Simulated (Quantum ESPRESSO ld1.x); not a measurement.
Species: the californium ion Cf+. Configuration: [Rn] 5f10 6d1 (not the ground configuration). Method: Dirac Kohn-Sham, revPBE, spin-unpolarised, spherical densities, point nucleus; open shells fill j = l - 1/2 first; computed with ld1.x of Quantum ESPRESSO 7.5.

Unscreened Slater integrals over Kohn-Sham orbitals (cm^-1). Large and small components are both included. Empty in this configuration: 6d5/2.

\begin{tabular}{lr}
integral & value \\ \hline
F0(6d5/2,6d5/2) & 60449 \\
F2(6d5/2,6d5/2) & 30076 \\
F4(6d5/2,6d5/2) & 19316 \\
F0(6d5/2,6d3/2) & 62753 \\
F2(6d5/2,6d3/2) & 31190 \\
G2(6d5/2,6d3/2) & 31098 \\
G4(6d5/2,6d3/2) & 20006 \\
F0(6d5/2,5f7/2) & 78617 \\
F2(6d5/2,5f7/2) & 21379 \\
F4(6d5/2,5f7/2) & 10720 \\
G1(6d5/2,5f7/2) & 12769 \\
G3(6d5/2,5f7/2) & 8938.3 \\
G5(6d5/2,5f7/2) & 6553.1 \\
F0(6d5/2,5f5/2) & 78990 \\
F2(6d5/2,5f5/2) & 20641 \\
F4(6d5/2,5f5/2) & 10146 \\
G1(6d5/2,5f5/2) & 11337 \\
G3(6d5/2,5f5/2) & 8129.3 \\
G5(6d5/2,5f5/2) & 6010.4 \\
F0(6d5/2,6p3/2) & 75470 \\
F2(6d5/2,6p3/2) & 31438 \\
G1(6d5/2,6p3/2) & 32558 \\
G3(6d5/2,6p3/2) & 19975 \\
F0(6d3/2,6d3/2) & 65348 \\
F2(6d3/2,6d3/2) & 32668 \\
F0(6d3/2,5f7/2) & 84127 \\
F2(6d3/2,5f7/2) & 24642 \\
G3(6d3/2,5f7/2) & 10923 \\
G5(6d3/2,5f7/2) & 7985.2 \\
F0(6d3/2,5f5/2) & 84582 \\
F2(6d3/2,5f5/2) & 23876 \\
G1(6d3/2,5f5/2) & 14153 \\
G3(6d3/2,5f5/2) & 10018 \\
F0(6d3/2,6p3/2) & 80177 \\
F2(6d3/2,6p3/2) & 35328 \\
G1(6d3/2,6p3/2) & 38791 \\
G3(6d3/2,6p3/2) & 23761 \\
F0(5f7/2,5f7/2) & 164400 \\
F2(5f7/2,5f7/2) & 79469 \\
F4(5f7/2,5f7/2) & 51292 \\
F6(5f7/2,5f7/2) & 37464 \\
F0(5f7/2,5f5/2) & 167600 \\
F2(5f7/2,5f5/2) & 81230 \\
F4(5f7/2,5f5/2) & 52499 \\
G2(5f7/2,5f5/2) & 81102 \\
G4(5f7/2,5f5/2) & 52435 \\
G6(5f7/2,5f5/2) & 38327 \\
F0(5f7/2,6p3/2) & 128440 \\
F2(5f7/2,6p3/2) & 55008 \\
G2(5f7/2,6p3/2) & 36303 \\
G4(5f7/2,6p3/2) & 26439 \\
F0(5f5/2,5f5/2) & 170950 \\
F2(5f5/2,5f5/2) & 83162 \\
F4(5f5/2,5f5/2) & 53842 \\
F0(5f5/2,6p3/2) & 129900 \\
F2(5f5/2,6p3/2) & 54620 \\
G2(5f5/2,6p3/2) & 34708 \\
G4(5f5/2,6p3/2) & 25491 \\
F0(6p3/2,6p3/2) & 113450 \\
F2(6p3/2,6p3/2) & 61639 \\
\end{tabular}

The run behind this took 1.8 s of wall time on one thread (processor not recorded).
